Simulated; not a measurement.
Reactions of C₂H₇AlSe, SMILES `[CH3][AlH][Se]C`.

Calculated with an electronic-structure code (gas phase, PBE0-D4/def2-TZVP geometries, no zero-point term in ΔE). CCSD(T)/CBS is the MP2 limit (def2-TZVPP, def2-QZVPP) plus CCSD(T) − MP2 in def2-TZVPP, frozen cores. This one scheme is used for every species. DFT in def2-TZVPP. B3LYP here is the variant with VWN-RPA as its local correlation; programs differ in this. Elements past krypton have def2 core potentials. For Ga, Se, Sn outer-core shells are correlated without core-valence functions, which leaves a few kJ/mol of doubt a bond. Scalar relativity is left out up to krypton. Each species was taken in one conformer, which may not be the lowest. Close contacts that the SMILES don't draw, and that count in the energies: H···Al 1.94 Å in `B[Se][AlH][CH3]`.

| reaction | B2PLYP (kJ/mol) | ωB97X-V (kJ/mol) | B3LYP-D4 (kJ/mol) | MP2/CBS(def2) (kJ/mol) |
| --- | --- | --- | --- | --- |
| `[CH3][AlH][Se]C` + `O[BH][AlH2]` → `C[Se][BH][AlH2]` + `[CH3][AlH][OH]` | -1 | 3 | 1 | -7 |
| `[CH3][AlH][Se]C` + `BCOC` → `B[Se][AlH][CH3]` + `CCOC` | -107 | -106 | -101 | -123 |
| `[CH3][AlH][Se]C` + `O=[C](S)[GaH2]` → `[CH3][AlH][C](=O)S` + `C[Se][GaH2]` | -4 | -2 | -4 | -2 |
| `[CH3][AlH][Se]C` + `Cl[SiH2][SnH3]` → `[CH3][AlH][SnH3]` + `C[Se][SiH2]Cl` | 36 | 36 | 36 | 33 |
| `[CH3][AlH][Se]C` + `O[SiH2]F` → `C[Se][SiH](O)F` + `[CH3][AlH2]` | 61 | 55 | 56 | 61 |
| `[CH3][AlH][Se]C` + `C=O` → `[CH3][AlH][CH]=O` + `C[SeH]` | 140 | 138 | 139 | 152 |
| `[CH3][AlH][Se]C` + `CO[Si](S)(Cl)OC` → `CO[Si](Cl)(OC)[Se]C` + `[CH3][AlH][SH]` | -1 | -3 | -3 | -5 |
| `[CH3][AlH][Se]C` + `CO[SiH](Cl)OC` → `CO[Si](Cl)(OC)[Se]C` + `[CH3][AlH2]` | 63 | 53 | 53 | 54 |
| `[CH3][AlH][Se]C` + `CC=O` → `C[Se]C(C)=O` + `[CH3][AlH2]` | 123 | 122 | 118 | 126 |

Problem. Give the CCSD(T)/CBS values in the same order. (Estimate.)

Solution. The calculation gave: -4, -119, -3, 35, 60, 145, -3, 57, 127 kJ/mol.

Largest T1 diagnostic: 0.017, for `O=[C](S)[GaH2]`.

Wall times of runs on species here (4 to 17 atoms): PBE0-D4/def2-TZVPP single point (25 runs), 0.35 to 19 s each on 2 to 4 threads, plus one NVIDIA H100 GPU for 3 of the runs; PBE0-D4/def2-TZVP vibrational analysis (17 runs), 4 s to 5.2 min each on 2 to 4 threads. They ran on various AMD EPYC, Arm Neoverse and Intel Xeon processors (where recorded). Some hosts and some GPUs were shared, and the program was a development build.
